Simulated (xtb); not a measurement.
xtb input (GFN2-xTB):

```bash
xtb mol.xyz --gfn 2 --ohess tight --chrg 0 --uhf 1
```
mol.xyz:
```
8

C      0.42354037    -1.05841825    -0.40824171
C      1.12008200     0.19133782    -0.06917592
N      0.38046891     1.13388881     0.32236242
N     -1.04445475     0.60267686     0.35148437
C     -0.97583528    -0.61084852    -0.10719220
H      0.72651772    -1.97614444    -0.76253413
H      2.23372212     0.33108723    -0.13129918
H     -1.87143414    -1.22636125    -0.25424429
```

Output:

```
-----------------------------------------------------------
     |                   =====================                   |
     |                           x T B                           |
     |                   =====================                   |
     |                         S. Grimme                         |
     |          Mulliken Center for Theoretical Chemistry        |
     |                    University of Bonn                     |
      -----------------------------------------------------------

   xtb is free software: you can redistribute it and/or modify it under
   the terms of the GNU Lesser General Public License as published by
   the Free Software Foundation, either version 3 of the License, or
   (at your option) any later version.

   xtb is distributed in the hope that it will be useful,
   but WITHOUT ANY WARRANTY; without even the implied warranty of
   MERCHANTABILITY or FITNESS FOR A PARTICULAR PURPOSE.  See the
   GNU Lesser General Public License for more details.

   Cite this work as:
   * C. Bannwarth, E. Caldeweyher, S. Ehlert, A. Hansen, P. Pracht,
     J. Seibert, S. Spicher, S. Grimme, WIREs Comput. Mol. Sci., 2020, 11,
     e01493. DOI: 10.1002/wcms.1493

   for GFN2-xTB:
   * C. Bannwarth, S. Ehlert and S. Grimme., J. Chem. Theory Comput., 2019,
     15, 1652-1671. DOI: 10.1021/acs.jctc.8b01176
   for GFN1-xTB:
   * S. Grimme, C. Bannwarth, P. Shushkov, J. Chem. Theory Comput., 2017,
     13, 1989-2009. DOI: 10.1021/acs.jctc.7b00118
   for GFN0-xTB:
   * P. Pracht, E. Caldeweyher, S. Ehlert, S. Grimme, ChemRxiv, 2019, preprint.
     DOI: 10.26434/chemrxiv.8326202.v1
   for GFN-FF:
   * S. Spicher and S. Grimme, Angew. Chem. Int. Ed., 2020, 59, 15665-15673.
     DOI: 10.1002/anie.202004239

   for ALPB and GBSA implicit solvation:
   * S. Ehlert, M. Stahn, S. Spicher, S. Grimme, J. Chem. Theory Comput.,
     2021, 17, 4250-4261. DOI: 10.1021/acs.jctc.1c00471

   for ddCOSMO and CPCM-X implicit solvation:
   * M. Stahn, S. Ehlert, S. Grimme, J. Phys. Chem. A,
     2023, XX, XXXX-XXXX. DOI: 10.1021/acs.jpca.3c04382

   for DFT-D4:
   * E. Caldeweyher, C. Bannwarth and S. Grimme, J. Chem. Phys., 2017,
     147, 034112. DOI: 10.1063/1.4993215
   * E. Caldeweyher, S. Ehlert, A. Hansen, H. Neugebauer, S. Spicher,
     C. Bannwarth and S. Grimme, J. Chem. Phys., 2019, 150, 154122.
     DOI: 10.1063/1.5090222
   * E. Caldeweyher, J.-M. Mewes, S. Ehlert and S. Grimme, Phys. Chem. Chem. Phys.
     2020, 22, 8499-8512. DOI: 10.1039/D0CP00502A

   for sTDA-xTB:
   * S. Grimme and C. Bannwarth, J. Chem. Phys., 2016, 145, 054103.
     DOI: 10.1063/1.4959605

   in the mass-spec context:
   * V. Asgeirsson, C. Bauer and S. Grimme, Chem. Sci., 2017, 8, 4879.
[...]
rotational constants/cm⁻¹ :        0.3479005E+00   0.3366461E+00   0.1711800E+00

 * 8 selected distances

     #   Z          #   Z                                           value/Å
     1   6 C        2   6 C                                       1.4022399 (max)
     2   6 C        3   7 N                                       1.3269280
     3   7 N        4   7 N                                       1.2644255
     1   6 C        5   6 C                                       1.4021793
Molecule has the following symmetry elements: (C2)
It seems to be the C2 point group
     4   7 N        5   6 C                                       1.3268695
     1   6 C        6   1 H                                       1.0722310
     2   6 C        7   1 H                                       1.0702085 (min)
     5   6 C        8   1 H                                       1.0704628

 * 4 distinct bonds (by element types)

   Z      Z             #   av. dist./Å        max./Å        min./Å
   1 H    6 C           3     1.0709674     1.0722310     1.0702085
   6 C    6 C           2     1.4022096     1.4022399     1.4021793
   6 C    7 N           2     1.3268988     1.3269280     1.3268695
   7 N    7 N           1     1.2644255     1.2644255     1.2644255

           -------------------------------------------------
          |               Frequency Printout                |
           -------------------------------------------------
 projected vibrational frequencies (cm⁻¹)
eigval :       -0.00    -0.00    -0.00    -0.00    -0.00     0.00
eigval :      382.00   503.74   745.16   791.88   813.34   832.18
eigval :      883.77  1008.97  1032.50  1119.45  1260.43  1276.76
eigval :     1368.91  1394.49  1415.73  3164.20  3183.44  3187.81
 reduced masses (amu)
   1: 10.53   2: 11.82   3: 12.35   4: 12.50   5: 10.81   6: 12.11   7: 13.46   8: 10.93
   9:  9.37  10:  3.40  11:  3.22  12:  5.55  13: 11.56  14:  2.10  15:  2.51  16:  3.62
  17: 11.89  18: 11.62  19: 12.62  20: 11.27  21: 12.30  22:  1.84  23:  1.88  24:  1.95
 IR intensities (km·mol⁻¹)
   1:  0.14   2:  0.45   3:  0.43   4:  0.52   5:  0.37   6:  0.78   7: 78.00   8:  4.02
   9: 81.15  10: 13.65  11:  0.16  12: 31.69  13:  5.43  14:  4.65  15: 12.62  16:  0.18
  17: 80.17  18: 59.60  19: 13.91  20:  0.46  21: 83.27  22: 12.22  23: 16.67  24:  8.18
 Raman intensities (Ä⁴*amu⁻¹)
   1:  0.00   2:  0.00   3:  0.00   4:  0.00   5:  0.00   6:  0.00   7:  0.00   8:  0.00
   9:  0.00  10:  0.00  11:  0.00  12:  0.00  13:  0.00  14:  0.00  15:  0.00  16:  0.00
  17:  0.00  18:  0.00  19:  0.00  20:  0.00  21:  0.00  22:  0.00  23:  0.00  24:  0.00
 output can be read by thermo (or use thermo option).
 writing <g98.out> molden fake output.
 recommended (thermochemical) frequency scaling factor: 1.0
           -------------------------------------------------
          |             Thermodynamic Functions             |
           -------------------------------------------------

c2  symmetry found (for desy threshold:  0.10E+00) used in thermo

          ...................................................
          :                      SETUP                      :
          :.................................................:
          :  # frequencies                          18      :
          :  # imaginary freq.                       0      :
          :  linear?                             false      :
          :  only rotor calc.                    false      :
          :  symmetry                               c2      :
          :  rotational number                       2      :
          :  scaling factor                  1.0000000      :
          :  rotor cutoff                   50.0000000 cm⁻¹ :
          :  imag. cutoff                  -20.0000000 cm⁻¹ :
          :.................................................:

    mode    ω/cm⁻¹     T·S(HO)/kcal·mol⁻¹    T·S(FR)/kcal·mol⁻¹   T·S(vib)
   ------------------------------------------------------------------------
   ------------------------------------------------------------------------

   temp. (K)  partition function   enthalpy   heat capacity  entropy
                                   cal/mol     cal/K/mol   cal/K/mol   J/K/mol
 298.15  VIB   1.48                  669.237      7.539      3.027
         ROT  0.187E+05              888.752      2.981     22.525
         INT  0.277E+05             1557.989     10.520     25.552
         TR   0.531E+27             1481.254      4.968     38.510
         TOT                        3039.2431    15.4883    64.0623   268.0366

       T/K    H(0)-H(T)+PV         H(T)/Eh          T*S/Eh         G(T)/Eh
Note: The following floating-point exceptions are signalling: IEEE_UNDERFLOW_FLAG IEEE_DENORMAL
normal termination of xtb
   ------------------------------------------------------------------------
    298.15    0.484334E-02    0.603504E-01    0.304381E-01    0.299123E-01
   ------------------------------------------------------------------------

         :::::::::::::::::::::::::::::::::::::::::::::::::::::
         ::                  THERMODYNAMIC                  ::
         :::::::::::::::::::::::::::::::::::::::::::::::::::::
         :: total free energy         -13.661965404202 Eh   ::
         ::.................................................::
         :: total energy              -13.691877726237 Eh   ::
         :: zero point energy           0.055507042571 Eh   ::
         :: G(RRHO) w/o ZPVE           -0.025594720536 Eh   ::
         :: G(RRHO) contrib.            0.029912322034 Eh   ::
         :::::::::::::::::::::::::::::::::::::::::::::::::::::

optimized geometry written to: xtbopt.xyz

           -------------------------------------------------
          | TOTAL ENERGY              -13.691877726237 Eh   |
          | TOTAL ENTHALPY            -13.631527341428 Eh   |
          | TOTAL FREE ENERGY         -13.661965404202 Eh   |
          | GRADIENT NORM               0.000542101651 Eh/α |
          | HOMO-LUMO GAP               5.242425075746 eV   |
           -------------------------------------------------

------------------------------------------------------------------------
------------------------------------------------------------------------
 total:
 SCF:
 ANC optimizer:
 analytical hessian:
```
